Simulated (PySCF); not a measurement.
States of one metal complex from SC-NEVPT2 in the d shell, PySCF, above the ground state:

| 2S+1 | degeneracy | energy / cm⁻¹ | f (electric dipole) |
| --- | --- | --- | --- |
| 4 | 1 | 0 | – |
| 2 | 2 | 16216 | – |
| 2 | 2 | 17062 | – |
| 2 | 1 | 17140 | – |
| 4 | 2 | 20835 | 0 |
| 4 | 1 | 20891 | 0 |
| 2 | 1 | 24367 | – |
| 2 | 2 | 24551 | – |
| 4 | 1 | 28502 | 0 |
| 4 | 2 | 28662 | 0 |
| 2 | 1 | 34048 | – |
| 2 | 2 | 35586 | – |

Which of these complexes, all computed at model or optimised geometries, gave the data?
A. CoF2 (d7, linear)
B. [Cr(SH)6]3- (d3, octahedral)
C. [V(NCH)5]2+ (d3, square pyramidal)
D. VCl2 (d3, linear)

B. [Cr(SH)6]3- (d3, octahedral) has 4Ag (from 4A2g), then 2Eg at 16216, 2Eg (from 2T1g) at 17062 cm⁻¹ (NEVPT2). The others: VCl2 (d3, linear) has 4Σg-, then 4Πg at 2927, 4Φg at 4454 cm⁻¹ (NEVPT2); CoF2 (d7, linear) has 4Φg, then 4Σg- at 371, 4Δg at 978 cm⁻¹ (NEVPT2); [V(NCH)5]2+ (d3, square pyramidal) has 4B1, then 4E at 6943, 4A2 at 12807 cm⁻¹ (NEVPT2).

On [Cr(SH)6]3-: The geometry is a model, and the complex may not exist in this form. NEVPT2 lifts 4Eg (from 4T2g) from 16069 to 20835 cm⁻¹; on the d shell alone it tends to overshoot states that fill the eg-type orbitals. An active orbital has only 0.75 squared overlap with the free ion's shell, so the metal shell alone is a small active space here. NEVPT2 on the d shell alone tends to put d–d bands too high for such charged or covalently bound ions.

Timing: 4 timed runs behind this (inputs of 3 to 16 atoms) needed 3.2 to 43 s of wall time each, on one thread of various Arm Neoverse and Intel Xeon processors. The hosts were shared, so the times are rough.
